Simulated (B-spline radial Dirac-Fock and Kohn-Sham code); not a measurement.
**Scattering functions of Db⁹⁵⁺**

System: the Db⁹⁵⁺ ion in the configuration [He] 2s2 2p6 (predicted ground configuration).

Input of the calculation (task.json; shells as n, l, electrons):

```json
{"items": [{
  "Z": 105,
  "q": 95,
  "cfg": [[1, 0, 2], [2, 0, 2], [2, 1, 6]],
  "A": 268,
  "rrms": 5.9599,
  "do": ["scatter"],
  "s": [0.0, 0.05, 0.1, 0.15, 0.2, 0.25, 0.3, 0.35, 0.4, 0.45, 0.5, 0.6, 0.7, 0.8, 0.9, 1.0, 1.1, 1.2, 1.4, 1.6, 1.8, 2.0, 2.5, 3.0, 3.5, 4.0, 5.0, 6.0],
  "pz": [0, 0.1, 0.2, 0.3, 0.4, 0.5, 0.6, 0.8, 1.0, 1.2, 1.4, 1.6, 1.8, 2.0, 2.5, 3.0, 4.0, 5.0, 7.0, 10.0, 15.0, 20.0, 30.0, 40.0, 60.0, 100.0],
  "hv_scatter": [1000, 5000, 17479.3, 20000, 30000, 50000, 100000, 200000]
}]}
```

Run with: `python xray_run.py task.json out`

Level of theory: Dirac-Fock orbitals of the configuration average with a finite nucleus; a radial finite-basis atomic code. f₀ is the Fourier transform of the spherical electron density, S the Waller-Hartree incoherent function, and s = sin θ/λ.

```csv
s (Å⁻¹),f₀,S
0,10.000,0.000
0.05,10.000,0.000
0.1,9.999,0.002
0.15,9.997,0.004
0.2,9.994,0.007
0.25,9.991,0.011
0.3,9.987,0.016
0.35,9.983,0.021
0.4,9.977,0.028
0.45,9.971,0.035
0.5,9.964,0.043
0.6,9.949,0.062
0.7,9.931,0.084
0.8,9.909,0.110
0.9,9.886,0.139
1,9.859,0.171
1.1,9.830,0.206
1.2,9.798,0.244
1.4,9.726,0.330
1.6,9.645,0.427
1.8,9.553,0.535
2,9.453,0.653
2.5,9.164,0.988
3,8.829,1.369
3.5,8.455,1.784
4,8.053,2.221
5,7.199,3.115
6,6.334,3.982
```

f₀ starts at the number of electrons, 10. The sum of ⟨r²⟩ over the electrons is 0.01934 bohr².
